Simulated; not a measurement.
Results of a calculation; reference values are marked as such.
Ionisation of neutral actinium, [Rn] 6d1 7s2, to Ac+, [Rn] 7s2, under several functionals. Scalar-relativistic Kohn-Sham, spin-unpolarised, spherical densities, point nucleus; a radial shooting solver on a logarithmic mesh with Libxc functionals.

| functional | E(Ac) (hartree) | Exc (hartree) | IE (eV) | -e(HOMO) (eV) | <r> HOMO (bohr) | IE error (eV) |
|---|---|---|---|---|---|---|
| SOGGA | -25696.7413 | -437.6894 | 5.070 | 2.197 | 3.549 | -0.310 |
| revPBE | -25704.3636 | -445.2792 | 5.079 | 2.216 | 3.561 | -0.301 |
| HCTH/407 | -25717.5112 | -458.8925 | 5.197 | 2.327 | 3.546 | -0.183 |
| PBEsol | -25697.4442 | -438.3960 | 5.152 | 2.270 | 3.544 | -0.228 |
| XLYP | -25706.3466 | -447.2206 | 4.962 | 2.089 | 3.587 | -0.419 |
| exchange-only B88 | -25700.2604 | -441.1003 | 4.339 | 1.556 | 3.703 | -1.041 |
| LDA (Slater exchange, VWN5 correlation) | -25690.8485 | -431.8650 | 5.273 | 2.373 | 3.537 | -0.107 |

NIST Atomic Spectra Database: 5.380 eV (measured). Closest: LDA (Slater exchange, VWN5 correlation). The Delta-SCF values span 0.93 eV, the total energies 26.66 hartree. The highest occupied level is 6d. Spin polarisation and multiplet splitting are left out, so open shells lie too high by an amount that depends on their filling. Spin-orbit splitting is averaged out at the scalar-relativistic level.

Beside tabulated values, note that spin-unpolarised runs miss the spin-polarisation part of the exchange energy of open shells, and scalar-relativistic runs lack spin-orbit coupling.

Time and hardware: 14 timed runs behind this took 0.22 to 0.31 s of wall time each (median 0.26 s), on one thread (processor not recorded).
